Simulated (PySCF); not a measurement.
Several molecules and their computed UV-vis stick spectra, shuffled. Level of theory: TDDFT CAM-B3LYP/def2-SVPD, vertical, gas phase, core orbitals frozen in the response, def2 core potentials past Kr in PySCF. Geometries: PBE0-D3(BJ)/def2-SVP; one conformer of each isolated species. Triplets are in the Tamm–Dancoff approximation. Atoms past krypton carry core potentials; spin–orbit coupling is left out.

A. `[CH3][Au]<-[C-]#[O+]`
B. `[H][Al]([H])[C]#N`
C. `C=CC(=O)OCC(F)(F)F`
D. `CB(C)CCS`
E. `FC(F)(F)C(F)(F)C1CC1`

Lowest singlet levels (six at most, fewer where fewer were computed) with oscillator strengths:

1. 8.73 eV (f 0.005); 8.78 eV (f 0.001); 9.33 eV (f 0.007); 9.37 eV (f 0.009); 9.49 eV (f 0.067); 9.55 eV (f 0.060); T1 8.52 eV
2. 5.26 eV (f 0.000); 6.12 eV (f 0.000); 6.33 eV (f 0.022); 6.49 eV (f 0.025); 7.40 eV (f 0.000); 7.81 eV (f 0.033); T1 4.85 eV
3. 5.24 eV (f 0.000); 6.40 eV (f 0.341); 7.22 eV (f 0.159); 7.56 eV (f 0.001); 8.12 eV (f 0.001); 8.18 eV (f 0.045); T1 3.80 eV
4. 5.40 eV (f 0.008); 6.07 eV (f 0.001); 6.18 eV (f 0.032); 6.56 eV (f 0.000); 6.83 eV (f 0.018); 6.94 eV (f 0.001); T1 5.01 eV
5. 4.55 eV (f 0.070 summed over 2 states); 5.73 eV (f 0.000 summed over 2 states); 5.85 eV (f 0.000); 5.91 eV (f 0.020 summed over 2 states); 5.98 eV (f 0.002 summed over 2 states) [of 10 roots; the last level is left out, as the window may have cut its degenerate partner]; T1 4.21 eV

**Question.** Which spectrum belongs to which structure?

**Answer.** 1 = E, 2 = B, 3 = C, 4 = D, 5 = A.
- A: S1 at 4.55 eV, HOMO→LUMO/LUMO+1 (≥95%); for S1 the Löwdin share of gold is 41% in HOMO and 28% in LUMO; HOMO -8.70 and LUMO -0.89 eV; point group C3v, 3 of its 9 listed states under f = 0.0005.
- B: S1 at 5.26 eV, HOMO→LUMO (98%); Löwdin shares by element: HOMO hydrogen 44%, aluminium 30%, nitrogen 14%; LUMO aluminium 58%, carbon 17%, nitrogen 8%, hydrogen 8% or more; HOMO -10.65 and LUMO -1.64 eV; point group C2v, 3 of its 6 listed states under f = 0.0005.
- C: S1 at 5.24 eV, HOMO-1→LUMO (93%); Löwdin shares by element: HOMO carbon 79% or more, oxygen 11% or more; LUMO carbon 68% or more, oxygen 13% or more (atoms not listed hold the other 19%); HOMO -9.98 and LUMO -0.71 eV.
- D: S1 at 5.40 eV, HOMO→LUMO (39%), HOMO→LUMO+3 (23%), HOMO→LUMO+2 (16%); Löwdin shares by element: HOMO sulfur 74%, carbon 14% or more, hydrogen 6% or more; LUMO boron 37%, sulfur 16%, carbon 9% or more (atoms not listed hold the other 38%); HOMO -8.05 and LUMO 0.62 eV.
- E: S1 at 8.73 eV, HOMO→LUMO (73%), HOMO→LUMO+3 (10%), HOMO-1→LUMO (9%); Löwdin shares by element: HOMO carbon 80% or more (atoms not listed hold the other 20%); LUMO carbon 26% or more, hydrogen 20% or more (atoms not listed hold the other 53%); HOMO -10.72 and LUMO 1.24 eV.
B and C have S1 within 0.03 eV of each other; their strongest listed levels stand at 7.81 eV (f 0.033) and 6.40 eV (f 0.341).
B and D have S1 within 0.15 eV of each other; their strongest listed levels stand at 7.81 eV (f 0.033) and 6.18 eV (f 0.032).

A slash joins orbitals within 0.01 eV of each other, whose weights are summed (≥ marks a lower bound).

Timing: 5 timed runs behind this (TDDFT CAM-B3LYP/def2-SVPD; inputs of 5 to 17 atoms) needed 3.2 s to 9.4 min of wall time each (median 73 s), on one thread (processor not recorded).
